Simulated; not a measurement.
Species: [Hf(NH3)4]2+ (charge 2, multiplicity 1).

Give a relaxed geometry from PBE-D3(BJ)/def2-SVP run with an electronic-structure code.

One answer among several that fit: the end point of this relaxation (other conformers can exist).
Z-matrix (Å, degrees):
```
Hf
N 1 2.3155
H 2 1.0362 1 114.99
H 2 1.0404 3 102.99 1 -120.52
H 2 1.0420 3 104.23 4 -110.51
N 1 2.3156 2 149.32 3 -72.81
H 6 1.0361 1 114.96 2 -72.79
H 6 1.0403 7 102.99 1 -120.56
H 6 1.0420 7 104.23 8 -110.51
N 1 2.3157 2 80.10 3 178.16
H 10 1.0362 1 114.97 2 178.19
H 10 1.0404 11 102.98 1 -120.55
H 10 1.0421 11 104.22 12 -110.51
N 1 2.3157 2 108.19 3 28.62
H 14 1.0362 1 114.96 2 28.69
H 14 1.0404 15 102.98 1 -120.52
H 14 1.0420 15 104.21 16 -110.51
```
